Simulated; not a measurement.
All-electron atom: the zirconium ion Zr+ in [Ar] 3d10 4s2 4p5 4d2 5s1 5p1 (not the ground configuration). All-electron calculation, scalar-relativistic Kohn-Sham, r2SCAN, spin-unpolarised, spherical densities, finite nucleus; meta-GGA in the generalised Kohn-Sham scheme; Fermi nuclear charge, rms radius 4.2694 fm. Program: a radial shooting solver on a logarithmic mesh with Libxc functionals.

Unscreened Slater integrals over Kohn-Sham orbitals (hartree).

F0(5p,5p): 0.23012
F2(5p,5p): 0.12564
F0(5p,5s): 0.24869
G1(5p,5s): 0.16256
F0(5p,4d): 0.28032
F2(5p,4d): 0.091896
G1(5p,4d): 0.047046
G3(5p,4d): 0.037344
F0(5p,4p): 0.29201
F2(5p,4p): 0.064827
G0(5p,4p): 0.013192
G2(5p,4p): 0.016942
F0(5s,5s): 0.27491
F0(5s,4d): 0.32522
G2(5s,4d): 0.072338
F0(5s,4p): 0.34331
G1(5s,4p): 0.024701
F0(4d,4d): 0.47416
F2(4d,4d): 0.23605
F4(4d,4d): 0.15339
F0(4d,4p): 0.54904
F2(4d,4p): 0.26275
G1(4d,4p): 0.32183
G3(4d,4p): 0.19575
F0(4p,4p): 0.67312
F2(4p,4p): 0.35548

Derived for the open shells (J is the average intra-shell exchange parameter used in DFT+U). 4p: J = F2/5 = 0.07110 hartree. 4d: Racah B = F2/49 - 5 F4/441 = 0.003078 hartree, C = 35 F4/441 = 0.01217 hartree, C/B = 3.95, F4/F2 = 0.650, J = (F2 + F4)/14 = 0.02782 hartree. 5p: J = F2/5 = 0.02513 hartree.

The run behind this took 0.08 s on one thread (processor not recorded).
